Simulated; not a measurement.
Coulomb parameter of the 5f shell of the berkelium ion Bk2+ in the model configuration [Rn] 5f7.5 7p1.5, as a second difference U = [E(n + 1) + E(n - 1) - 2 E(n)] / (1)^2 with all orbitals relaxed. "Bare": the charge of the atom changes with n. "Screened": the 7p shell takes up the change at fixed total charge, which measures U(5f,5f) + U(7p,7p) - 2 U(5f,7p). Calculated with a radial shooting solver on a logarithmic mesh with Libxc functionals: Dirac Kohn-Sham, PBEsol, spin-unpolarised, spherical densities, point nucleus; open shells are shared between the two j in proportion to 2j + 1. Estimate both.

Answer. U(bare) = 14.247 eV, U(screened by 7p) = 5.690 eV.

Timing: 5 timed runs behind this took 0.18 to 0.21 s of wall time each (median 0.18 s), on one thread (processor not recorded).
